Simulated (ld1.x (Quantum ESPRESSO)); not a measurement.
## PBE TM dataset for Cf, scalar-relativistic all-electron reference.

ld1.x (Quantum ESPRESSO) 7.5 input, shortened:

```
&input
   title='Cf', zed=98., rel=1, dft='PBE', iswitch=3,
   config='[Rn] 5f9 6d1 7s1 7p1'
 /
 &inputp
   pseudotype=2, tm=.true., lloc=2,
   nlcc=.false.
 /
3
6S  1  0   2.00   0.00  2.35  2.35  0.0
6P  2  1   6.00   0.00  2.00  2.00  0.0
6D  3  2   1.00   0.00  2.50  2.50  0.0
 &test
   configts(1)='6s2 6p6 6d1 7s1 7p1'
 /
```

Occupied shells without a wave of their own: 7p, 7s. They enter only through the test configuration that unscreens the potential.

All-electron outer shells of the reference configuration (PBE, scalar-relativistic, ld1.x):

```csv
shell,level (eV),outermost node (bohr),outermost maximum (bohr)
5d,-133.33,0.39,0.71
6s,-61.80,0.69,1.18
6p,-28.76,0.79,1.42
5f,-9.97,0.38,0.86
7s,-5.70,1.54,3.09
6d,-3.04,0.94,2.15
7p,-1.82,1.98,4.55
```

Results:

```json
{
 "Cutoffs needed": "35 Ry and 55 Ry (the cutoffs (Ry, on a coarse ladder) from which the occupation-weighted sum of valence levels, in a spherical-Bessel basis at the reference potential, stays within 10 and 1 mRy of its value at 400 Ry)",
 "Ghost test": "no extra level below or beside the all-electron valence levels (s, p, d, f tested) (spherical-Bessel basis up to 400 Ry, 20 bohr box)",
 "Largest excitation error": "-1954 meV (all-electron minus pseudo) for 6s2 6p6 6d1 7s0 7p0, out of 7 test configurations"
}
```

The potential misses its own reference levels by up to 1.3 eV, so it is not fit for use.

Generation and tests took about 4 s on one core of a shared server CPU.
